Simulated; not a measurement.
At+, 84 electrons, occupied as [Hg] 6p4 (the NIST ground configuration). Method: Dirac Kohn-Sham, PBE, spin-unpolarised, spherical densities, finite nucleus; open shells are shared between the two j in proportion to 2j + 1; Fermi nuclear charge, rms radius 5.5391 fm; computed with a radial shooting solver on a logarithmic mesh with Libxc functionals.

Spin-orbit splittings of the eigenvalues, e(l+1/2) - e(l-1/2), with zeta = 2 splitting/(2l+1) and mean radii in bohr:

shell  occ.  splitting (eV)  zeta (eV)  <r> j=l-1/2  <r> j=l+1/2
2p        6            2600       1733      0.05196      0.06126
3p        6           586.0      390.7       0.1559       0.1728
3d       10           123.2      49.30       0.1498       0.1548
4p        6               ?          ?       0.3632       0.3983
4d       10           27.29      10.92       0.4000       0.4110
4f       14           6.494      1.855       0.4149       0.4208
5p        6           29.80      19.87       0.8349       0.9204
5d       10           3.922      1.569        1.101        1.138
6p        4           3.358      2.238        2.270        2.566

Estimate the 4p splitting.

Answer. 146.3 eV (zeta = 97.56 eV).

Timing: the run behind this took 0.16 s on one thread (processor not recorded).
